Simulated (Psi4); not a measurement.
C$_{4}$H$_{10}$Be, singlet, at a GFN2-xTB geometry (such geometries of metal compounds can be far from the true shape).

Psi4 was given this input:
```
memory 2 GB

molecule mol {
0 1
Be   -0.090810    0.018725    0.200271
C     1.320707   -0.711486    0.897724
C     1.442516   -2.219689    0.603341
H     1.375297   -0.608689    1.987489
H     2.259150   -0.258076    0.558255
H     1.493977   -2.408348   -0.466839
H     0.588062   -2.766292    0.996696
H     2.343121   -2.634096    1.059331
C    -1.494221    0.747264   -0.515060
C    -1.249628    2.179915   -1.028732
H    -2.351340    0.809948    0.165053
H    -1.893025    0.182582   -1.365698
H    -0.471278    2.197469   -1.788595
H    -0.940106    2.838883   -0.220306
H    -2.156861    2.595690   -1.470105
}

set {
  basis 6-31g
  reference rks
}

energy('m06-2x')
print_variables()
```

Q: Estimate the nuclear repulsion energy that M06-2X/6-31G in Psi4 returns for this input.

A: 138.3440 Eh

Q: Predict the dipole moment from M06-2X/6-31G.

A: 0.03 D

Q: What number of basis functions does M06-2X/6-31G give?

A: 65

Q: Give the total energy at the level M06-2X/6-31G.

A: -173.051003 Ha

Q: Roughly what does it cost on one core?

A: around 11 core-seconds (rough).
